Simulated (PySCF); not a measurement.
Intended: BF, charge +1, doublet, at a GFN2-xTB geometry (the spin is typed, not shown lowest), B3LYP/def2-SV(P) (PySCF).

The PySCF input:
```python
from pyscf import gto, scf, dft

mol = gto.Mole()
mol.atom = '''
    B    -0.00000000   -0.00000000   -0.77004248
    F     0.00000000    0.00000000    0.42780138
'''
mol.basis = 'def2-sv(p)'
mol.charge = 1
mol.spin = 1
mol.verbose = 4
mol.build()

mf = dft.UKS(mol)
mf.xc = 'b3lyp'
mf.max_cycle = 2
mf.kernel()
```

Output, abridged:

```
[INPUT]  2 F      0.000000000000   0.000000000000   0.427801380000 AA    0.000000000000   0.000000000000   0.808427443911 Bohr   0.0

nuclear repulsion = 19.8798652199962
number of shells = 12
number of NR pGTOs = 48
number of NR cGTOs = 28
basis = def2-sv(p)
ecp = {}

******** <class 'pyscf.dft.uks.UKS'> ********
method = UKS
initial guess = minao
damping factor = 0
level_shift factor = 0
DIIS = <class 'pyscf.scf.diis.CDIIS'>
diis_start_cycle = 1
diis_space = 8
diis_damp = 0
SCF conv_tol = 1e-09
SCF conv_tol_grad = None
SCF max_cycles = 2
direct_scf = True
direct_scf_tol = 1e-13
number electrons alpha = 7  beta = 6
XC library pyscf.dft.libxc version 7.1.2
    S. Lehtola, C. Steigemann, M. J. T. Oliveira, and M. A. L. Marques,  SoftwareX 7, 1–5 (2018)
XC functionals = b3lyp
    P. J. Stephens, F. J. Devlin, C. F. Chabalowski, and M. J. Frisch,  J. Phys. Chem. 98, 11623 (1994)
radial grids:
    Treutler-Ahlrichs [JCP 102, 346 (1995); DOI:10.1063/1.469408] (M4) radial grids

becke partition: Becke, JCP 88, 2547 (1988); DOI:10.1063/1.454033
pruning grids: <function nwchem_prune>
grids dens level: 3
symmetrized grids: False
atomic radii adjust function: <function treutler_atomic_radii_adjust>
small_rho_cutoff = 0
Set gradient conv threshold to 3.16228e-05
tot grids = 28312
init E= -124.731892091332

cycle= 1 E= -124.095861334654  delta_E= 0.636  |g|= 0.346  |ddm|= 1.25
cycle= 2 E= -123.977079645025  delta_E= 0.119  |g|= 0.733  |ddm|= 0.887
SCF not converged.
SCF energy = -123.977079645025 after 2 cycles  <S^2> = 0.7538616  2S+1 = 2.0038579
```

Question: Why isn't this the intended calculation, and what should change?

Answer: max_cycle is too small for the SCF. The run doesn't converge: `SCF not converged.`. Mend: leave the default of 50.
```diff
 mf.xc = 'b3lyp'
-mf.max_cycle = 2
 mf.kernel()
```
The mended run converges to -124.16419 Eh.
